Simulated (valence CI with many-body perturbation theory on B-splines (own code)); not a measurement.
# E1 transitions of No XCVII

Calculated by valence CI with perturbative core correlation (CI+MBPT): four valence electrons over a frozen Dirac-Fock core [He], radial functions for each j: 11 s, 11 p, 10 d, 8 f, 5 g, 2 h, with the one-electron correlation potential Σ1, the two-electron term Σ2, the three-electron term Σ3, Breit, model QED; selected CI, second order for the rest, scaled by the run's own slope (own B-spline code, finite nucleus).

The last digits are not significant, and no measured levels were compared; by estimate large intervals hold to a few tenths of a per cent, small ones and those within an open d or f shell to about a per cent. Among the levels kept, up to 1000 cm⁻¹ of a level comes from second order outside the variational space, and about a tenth of that is noise between levels of different J, which matters for small intervals.

Lines 51 to 100 of 576 in falling wavelength, among levels below 34770 eV, chosen from the strongest by gf and those to the six lowest levels. Wavelengths and rates use the calculated energies. Electric multipoles are in the length gauge with retardation, E1 and E2 with the static RPA response of the core. Weak lines are less certain than strong ones. Lines between different terms over intervals too small for the method are left out, as are lines whose strength nearly cancels. The highest levels of a list are the least certain.

Levels are named by their leading jj configuration (3d3/2^4 stands for four electrons in 3d with j = 3/2), which in mixed levels can hold well under half, so a name can repeat and another be missing. Letters in brackets count levels of one name in rising energy.

| λ vac (Å) | Upper | Lower | A (s⁻¹) | S (a.u.) |
| --- | --- | --- | --- | --- |
| 21.62 | (2s 2p1/2 2p3/2 3d5/2) J=2 [a] | (2s 2p1/2 2p3/2 3p3/2) J=1 [a] | 4.89e+11 | 1.22e-02 |
| 21.53 | (2s 2p1/2 2p3/2 3d5/2) J=2 [b] | (2s 2p1/2 2p3/2 3p3/2) J=2 [b] | 2.86e+11 | 7.03e-03 |
| 21.21 | (2s^2 2p3/2 3d5/2) J=2 | (2s^2 2p3/2 3p3/2) J=1 | 5.25e+11 | 1.24e-02 |
| 20.88 | (2p1/2^2 2p3/2 3d5/2) J=3 | (2p1/2^2 2p3/2 3p3/2) J=3 | 1.93e+11 | 6.06e-03 |
| 20.86 | (2s 2p1/2 2p3/2 3d5/2) J=3 [a] | (2s 2p1/2 2p3/2 3p3/2) J=3 [a] | 1.50e+11 | 4.72e-03 |
| 20.81 | (2s 2p1/2 2p3/2 3d5/2) J=4 [b] | (2s 2p1/2 2p3/2 3p3/2) J=4 | 2.11e+11 | 8.45e-03 |
| 20.65 | (2p1/2^2 2p3/2 3p3/2) J=1 | (2s 2p1/2 2p3/2 3p3/2) J=1 [b] | 4.27e+11 | 5.56e-03 |
| 20.59 | (2p1/2^2 2p3/2 3d5/2) J=1 | (2p1/2^2 2p3/2 3p3/2) J=1 | 4.69e+11 | 6.06e-03 |
| 20.55 | (2s 2p1/2 2p3/2 3d5/2) J=1 [a] | (2s 2p1/2 2p3/2 3p3/2) J=1 [a] | 3.62e+11 | 4.65e-03 |
| 20.52 | (2s 2p1/2 2p3/2^2) J=1 [a] | (2s^2 2p3/2^2) J=2 | 6.07e+10 | 7.78e-04 |
| 20.50 | (2s 2p1/2 2p3/2^2) J=2 [b] | (2s^2 2p3/2^2) J=2 | 4.40e+10 | 9.34e-04 |
| 20.50 | (2s^2 2p3/2 3d5/2) J=3 | (2s^2 2p3/2 3p3/2) J=3 | 1.60e+11 | 4.75e-03 |
| 19.74 | (2s^2 2p3/2 3d5/2) J=1 | (2s^2 2p3/2 3p3/2) J=1 | 4.97e+11 | 5.66e-03 |
| 19.50 | (2p1/2^2 2p3/2 3d5/2) J=4 | (2s 2p1/2 2p3/2 3d5/2) J=5 | 1.43e+11 | 4.72e-03 |
| 19.04 | (2s 2p1/2^2 2p3/2) J=1 | (2s^2 2p1/2 2p3/2) J=2 | 1.20e+11 | 1.22e-03 |
| 18.65 | (2s 2p1/2^2 2p3/2) J=1 | (2s^2 2p1/2 2p3/2) J=1 | 2.52e+10 | 2.43e-04 |
| 14.43 | (2s^2 2p1/2 4d3/2) J=1 | (2s^2 2p1/2 4p1/2) J=0 | 6.05e+12 | 2.69e-02 |
| 14.22 | (2s 2p1/2^2 4d3/2) J=1 | (2s 2p1/2^2 4p1/2) J=1 | 3.19e+12 | 1.36e-02 |
| 14.20 | (2s 2p1/2^2 4d3/2) J=2 | (2s 2p1/2^2 4p1/2) J=1 | 9.42e+12 | 6.66e-02 |
| 14.20 | (2s 2p1/2^2 4d3/2) J=1 | (2s 2p1/2^2 4p1/2) J=0 | 6.35e+12 | 2.69e-02 |
| 14.17 | (2s^2 2p1/2 4d3/2) J=2 | (2s^2 2p1/2 4p1/2) J=1 | 9.53e+12 | 6.68e-02 |
| 14.07 | (2s 2p1/2^2 4p3/2) J=1 | (2s 2p1/2^2 4s) J=0 | 7.46e+12 | 3.08e-02 |
| 13.98 | (2s^2 2p1/2 4d3/2) J=1 | (2s^2 2p1/2 4p1/2) J=1 | 3.38e+12 | 1.37e-02 |
| 13.87 | (2s^2 2p1/2 4p3/2) J=1 | (2s^2 2p1/2 4s) J=1 | 3.89e+12 | 1.54e-02 |
| 13.85 | (2s^2 2p1/2 4p3/2) J=2 | (2s^2 2p1/2 4s) J=1 | 1.15e+13 | 7.57e-02 |
| 13.83 | (2s^2 2p1/2 4p3/2) J=1 | (2s^2 2p1/2 4s) J=0 | 7.82e+12 | 3.06e-02 |
| 13.83 | (2s 2p1/2^2 4p3/2) J=2 | (2s 2p1/2^2 4s) J=1 | 1.16e+13 | 7.53e-02 |
| 13.77 | (2s 2p1/2^2 4p3/2) J=1 | (2s 2p1/2^2 4s) J=1 | 3.97e+12 | 1.53e-02 |
| 6.072 | (2s 2p1/2 2p3/2 3p3/2) J=3 [b] | (2s 2p1/2 2p3/2 3s) J=2 [c] | 3.16e+12 | 2.45e-03 |
| 6.052 | (2s 2p1/2 2p3/2 3p3/2) J=1 [b] | (2s 2p1/2 2p3/2 3s) J=2 [c] | 4.12e+12 | 1.35e-03 |
| 6.012 | (2s^2 2p1/2 3d3/2) J=1 | (2s^2 2p1/2 3p1/2) J=0 | 1.89e+13 | 6.08e-03 |
| 6.010 | (2s 2p1/2 2p3/2 3d3/2) J=1 [d] | (2s 2p1/2 2p3/2 3p1/2) J=1 [c] | 1.49e+13 | 4.80e-03 |
| 6.010 | (2s 2p1/2 2p3/2 3d3/2) J=3 [b] | (2s 2p1/2 2p3/2 3p1/2) J=2 [b] | 1.29e+13 | 9.65e-03 |
| 6.006 | (2s 2p1/2 2p3/2 3d3/2) J=2 [d] | (2s 2p1/2 2p3/2 3p1/2) J=1 [c] | 1.94e+13 | 1.04e-02 |
| 5.990 | (2s 2p1/2 2p3/2 3d3/2) J=2 [b] | (2s 2p1/2 2p3/2 3p1/2) J=2 [b] | 1.86e+13 | 9.87e-03 |
| 5.974 | (2s 2p1/2 2p3/2 3d3/2) J=0 [b] | (2s 2p1/2 2p3/2 3p1/2) J=1 [c] | 1.88e+13 | 1.98e-03 |
| 5.945 | (2s 2p1/2 2p3/2 3d3/2) J=1 [b] | (2s 2p1/2 2p3/2 3p1/2) J=2 [b] | 2.36e+13 | 7.34e-03 |
| 5.931 | (2s 2p1/2 2p3/2 3d5/2) J=3 [b] | (2p1/2^2 2p3/2 3s) J=2 | 1.75e+12 | 1.26e-03 |
| 5.896 | (2s 2p1/2 2p3/2 3d5/2) J=1 [b] | (2p1/2^2 2p3/2 3s) J=1 | 1.05e+13 | 3.18e-03 |
| 5.883 | (2s^2 2p3/2 3d3/2) J=2 | (2s^2 2p3/2 3p1/2) J=1 | 1.51e+13 | 7.59e-03 |
| 5.880 | (2s^2 2p3/2 3d3/2) J=2 | (2s^2 2p3/2 3p1/2) J=2 | 1.50e+13 | 7.51e-03 |
| 5.874 | (2s 2p1/2^2 3d3/2) J=1 | (2s 2p1/2^2 3p1/2) J=0 | 2.09e+13 | 6.26e-03 |
| 5.874 | (2p1/2^2 2p3/2 3d3/2) J=2 | (2p1/2^2 2p3/2 3p1/2) J=1 | 1.56e+13 | 7.82e-03 |
| 5.874 | (2s 2p1/2 2p3/2 3p3/2) J=2 [a] | (2s 2p1/2 2p3/2 3s) J=2 [b] | 8.22e+12 | 4.11e-03 |
| 5.871 | (2p1/2^2 2p3/2 3d3/2) J=2 | (2p1/2^2 2p3/2 3p1/2) J=2 | 1.55e+13 | 7.72e-03 |
| 5.860 | (2s 2p1/2^2 3d3/2) J=1 | (2s 2p1/2^2 3p1/2) J=1 | 1.07e+13 | 3.18e-03 |
| 5.859 | (2s 2p1/2^2 4d5/2) J=3 | (2s 2p1/2 2p3/2 3p1/2) J=3 | 4.58e+12 | 3.19e-03 |
| 5.852 | (2s 2p1/2 2p3/2 3d3/2) J=2 [a] | (2s 2p1/2 2p3/2 3p1/2) J=2 [a] | 1.45e+13 | 7.17e-03 |
| 5.851 | (2s 2p1/2^2 3d3/2) J=2 | (2s 2p1/2^2 3p1/2) J=1 | 3.12e+13 | 1.54e-02 |
| 5.850 | (2s^2 2p3/2 3d3/2) J=3 | (2s^2 2p3/2 3p1/2) J=2 | 3.03e+13 | 2.10e-02 |

Time and hardware: the run behind this took 1.7 min (wall time) on one thread of Arm Neoverse V1. The host was shared with other jobs.
